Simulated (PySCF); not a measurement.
Ga(H)2(Cl)(MeCN) (C2H5ClGaN), SMILES CC#N.[Cl][GaH2] (of its parts, which are bonded in the computed structure), neutral, multiplicity 1.

Geometry: PBE0-D3(BJ)/def2-SVP. The structure was generated by enumeration; whether it is a known compound was not checked.

These are PBE0-D3(BJ)/def2-SVP (PySCF) values and carry that method's errors.

Frequencies are harmonic and unscaled.

```tsv
mode	ν (cm⁻¹)	IR (km/mol)	moving atoms (share of kinetic energy)
1	19	0.0	H 98 %
2	36	4.6	Cl 43 %, C 28 %, H 12 %, N 10 %
3	79	1.9	N 53 %, C 22 %, H 21 %
4	169	3.8	N 47 %, C 20 %, Cl 17 %, Ga 9 %
5	210	27.1	Ga 39 %, C 37 %, N 19 %
6	385	2.4	C 51 %, H 37 %, N 11 %
7	388	51.7	Cl 67 %, Ga 33 %
8	411	1.6	C 50 %, N 30 %, H 19 %
9	494	58.6	H 77 %, N 12 %
10	520	0.9	H 90 %
11	683	232.0	H 97 %
12	744	170.7	H 98 %
13	986	3.7	C 52 %, N 29 %, H 19 %
14	1032	7.4	H 65 %, C 35 %
15	1035	7.6	H 65 %, C 35 %
16	1379	3.7	H 75 %, C 24 %
17	1429	16.5	H 97 %
18	1430	16.7	H 97 %
19	1983	266.9	H 98 %
20	1990	104.8	H 100 %
21	2460	71.3	C 61 %, N 39 %
22	3076	1.9	H 97 %
23	3186	6.0	H 90 %, C 10 %
24	3188	4.8	H 90 %, C 10 %
```
